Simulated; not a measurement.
All-electron atom: Ru4+ in [Kr] 4d4 (the NIST ground configuration). Calculated with a radial shooting solver on a logarithmic mesh with Libxc functionals: Dirac Kohn-Sham, PBE, spin-unpolarised, spherical densities, point nucleus; open shells fill j = l - 1/2 first.

Unscreened Slater integrals over Kohn-Sham orbitals (hartree). Large and small components are both included. Empty in this configuration: 4d5/2.

integral           value
F0(4d3/2,4d3/2)  0.66141
F2(4d3/2,4d3/2)  0.33680
F0(4d3/2,4p3/2)  0.72597
F2(4d3/2,4p3/2)  0.36555
G1(4d3/2,4p3/2)  0.46130
G3(4d3/2,4p3/2)  0.28394
F0(4d3/2,4p1/2)  0.73268
G1(4d3/2,4p1/2)  0.45871
F0(4d3/2,4s1/2)  0.75123
G2(4d3/2,4s1/2)  0.34008
F0(4d3/2,4d5/2)  0.65887
F2(4d3/2,4d5/2)  0.33554
G2(4d3/2,4d5/2)  0.33540
G4(4d3/2,4d5/2)  0.22151
F0(4p3/2,4p3/2)  0.81487
F2(4p3/2,4p3/2)  0.42987
F0(4p3/2,4p1/2)  0.82471
G2(4p3/2,4p1/2)  0.43402
F0(4p3/2,4s1/2)  0.85181
G1(4p3/2,4s1/2)  0.57787
F0(4p3/2,4d5/2)  0.72253
F2(4p3/2,4d5/2)  0.36302
G1(4p3/2,4d5/2)  0.45727
G3(4p3/2,4d5/2)  0.28138
F0(4p1/2,4p1/2)  0.83503
F0(4p1/2,4s1/2)  0.86338
G1(4p1/2,4s1/2)  0.59004
F0(4p1/2,4d5/2)  0.72912
G3(4p1/2,4d5/2)  0.27909
F0(4s1/2,4s1/2)  0.89522
F0(4s1/2,4d5/2)  0.74735
G2(4s1/2,4d5/2)  0.33587
F0(4d5/2,4d5/2)  0.65636
F2(4d5/2,4d5/2)  0.33434
F4(4d5/2,4d5/2)  0.22081

The run behind this took 0.13 s of wall time on one thread (processor not recorded).
